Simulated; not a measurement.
Computed with an electronic-structure code on PBE0-D4/def2-TZVP structures; ΔE is electronic, products minus reactants. CCSD(T)/CBS adds triple-zeta CCSD(T) − MP2 to the extrapolated MP2 energy (def2 sets, frozen cores). This one scheme is used for every species. Functionals use def2-TZVPP. B3LYP here is the variant with VWN-RPA as its local correlation; programs differ in this. Each species was taken in one conformer, which may not be the lowest.

`[SiH3][SiH2]OBCl` + `[SiH3]C1=CN1` → `[SiH3]C1=CN1[SiH3]` + `[SiH3]OBCl`  (cleavage of the Si–Si bond)

| level | ΔE (kJ/mol) |
| --- | --- |
| PBE-D4 | -16.3 |
| PBE0-D4 | -18.2 |
| B3LYP-D4 | -34.6 |
| ωB97M-V | -34.2 |
| B3LYP | -30.5 |
| HF/def2-TZVPP | -41.6 |
| HF/def2-QZVPP | -43.2 |
| MP2/def2-QZVPP | -45.7 |

Question: What does CCSD(T)/CBS give? (Estimate.)

Answer: The calculation gave: -33.4 kJ/mol. The listed levels differ from it by 17.1, 15.2, -1.2, -0.8, 2.9, -8.2, -9.8, -12.3 kJ/mol.

Largest T1 diagnostic among the species: 0.014.

The D4 term adds −4.1 kJ/mol with B3LYP and −2.1 kJ/mol with PBE0; it sums over pairs of atoms, weighted by their polarisabilities, and B3LYP, whose exchange is more repulsive, gets the larger term.

CCSD(T)/CBS has its own doubt, a few kJ/mol and more with outer-core shells, so smaller differences from it don't rank the levels.

Wall times of runs on species here (8 to 12 atoms): PBE-D4/def2-TZVPP single point (4 runs), 2.3 to 3.8 s each on 2 to 4 threads; PBE0-D4/def2-TZVP vibrational analysis (2 runs), 2.1 to 3.2 min each on 2 threads. They ran on various Arm Neoverse and Intel Xeon processors (where recorded). Some hosts were shared with other jobs. The program was a development build.
